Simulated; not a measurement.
Results of a calculation; reference values are marked as such.
Species: the americium ion Am0.5+. Configuration: [Rn] 5f5.5 6d1 7s2 (fractional occupations, a model configuration). Code: a radial shooting solver on a logarithmic mesh with Libxc functionals. Model: scalar-relativistic Kohn-Sham, r2SCAN, spin-unpolarised, spherical densities, finite nucleus; meta-GGA in the generalised Kohn-Sham scheme; Fermi nuclear charge, rms radius 5.9048 fm.

Unscreened Slater integrals over Kohn-Sham orbitals (cm^-1).

F0(6d,6d): 70747
F2(6d,6d): 36338
F4(6d,6d): 23791
F0(6d,7s): 59806
G2(6d,7s): 22910
F0(6d,5f): 89234
F2(6d,5f): 28071
F4(6d,5f): 14745
G1(6d,5f): 16156
G3(6d,5f): 11978
G5(6d,5f): 8986.6
F0(6d,6p): 85156
F2(6d,6p): 38214
G1(6d,6p): 40344
G3(6d,6p): 25120
F0(7s,7s): 54091
F0(7s,5f): 68347
G3(7s,5f): 3943.8
F0(7s,6p): 66335
G1(7s,6p): 6268.8
F0(5f,5f): 161340
F2(5f,5f): 79554
F4(5f,5f): 51706
F6(5f,5f): 37871
F0(5f,6p): 130840
F2(5f,6p): 58591
G2(5f,6p): 39486
G4(5f,6p): 29010
F0(6p,6p): 116850
F2(6p,6p): 63805

Derived for the open shells (J is the average intra-shell exchange parameter used in DFT+U). 5f: F4/F2 = 0.650, F6/F2 = 0.476, J = (286 F2 + 195 F4 + 250 F6)/6435 = 6574 cm^-1. 6d: Racah B = F2/49 - 5 F4/441 = 471.8 cm^-1, C = 35 F4/441 = 1888 cm^-1, C/B = 4.00, F4/F2 = 0.655, J = (F2 + F4)/14 = 4295 cm^-1.

The run behind this took 0.14 s of wall time on one thread (processor not recorded).
